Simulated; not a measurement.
Polarisability of neutral curium, [Rn] 5f7 6d1 7s2, at imaginary frequency. Calculated with a radial shooting solver on a logarithmic mesh with Libxc functionals: scalar-relativistic Kohn-Sham, LDA (Slater exchange, VWN5 correlation), spin-unpolarised, spherical densities, finite nucleus; Fermi nuclear charge, rms radius 5.8153 fm. Response by self-consistent Sternheimer equations with the Hartree and adiabatic LDA kernel, the relativistic mass of each level held fixed and spin-orbit coupling left out.

w (hartree)  alpha1(iw) (bohr^3)
0.00266                    134.8
0.0143                     131.0
0.0360                     117.8
0.0697                     98.63
0.118                      75.86
0.186                      52.88
0.280                      34.43
0.413                      21.85
0.605                      13.88
0.892                      8.807
1.35                       5.401
2.12                       3.042
3.59                       1.474
6.94                      0.5453
17.5                      0.1199

Static values: alpha1 = 134.9 bohr^3 (20.00 angstrom^3; uncoupled 266.8). C6 = 1951, triple-dipole C9 = 173100 atomic units. One-pole (London) frequency 4 C6 / (3 alpha1^2) = 0.143 hartree, against 0.080 for minus the highest occupied eigenvalue. Recommended static value: 144 bohr^3 (Schwerdtfeger and Nagle, 2023 table).

Beside tabulated values, note that spin-unpolarised runs miss the spin-polarisation part of the exchange energy of open shells.

Timing: the calculation behind this took 2.4 s of wall time on one thread (processor not recorded).
